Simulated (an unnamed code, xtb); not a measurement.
## Isomers of C2GeN− in order of energy

3 gas-phase structures of C2GeN−, found in a search over its isomers (lower ones may exist). Each was relaxed with GFN2-xTB:

A. `[C-]#C[N+]#[Ge-]`, a singlet
B. a singlet given by its coordinates
C. `[C-]#[N+][C]#[Ge-]`, a singlet

B (Å):

```xyz
4

C     0.0092    0.0246   -1.3292
C     0.7057    0.6325   -0.3811
Ge    1.6208    1.4376    0.8610
N    -0.6161   -0.5172   -2.1764
```

Close contacts (Å): C1–C2 1.32, C1–N4 1.18, C2–Ge3 1.74.

Task: Which do you expect lowest at r2SCAN-D4/def2-SVPD, and how would the others follow?

Result: Calculated order at r2SCAN-D4/def2-SVPD: B (0.0), C (29.5), A (42.7) kcal/mol.

Energies above the lowest of each column, in kcal/mol; the last columns are at PBE0-D3(BJ)/def2-SVPD geometries:

| structure | GFN2-xTB | HF/STO-3G | r2SCAN-D4/def2-SVPD | PBE0-D3(BJ)/def2-SVPD | CCSD(T)/def2-TZVPPD |
| --- | --- | --- | --- | --- | --- |
| B | 0.0 | 0.0 | 0.0 | 0.0 | 0.0 |
| C | 33.4 | 33.0 | 29.5 | 30.2 | 31.2 |
| A | 17.0 | 31.8 | 42.7 | 43.8 | 43.0 |

Every level run on B puts it lowest or level with the lowest. Large T1 diagnostics make some coupled-cluster values less sure.

Programs: unnamed code, xtb 6.7.1.

Wall-clock times with 4 atoms in the input: unnamed code (15 runs), 0.12 to 35 s each. They ran on 2 threads of Arm Neoverse V1. The times give a sense of scale. The hosts were shared, so the times are rough. The unnamed code was a development build.
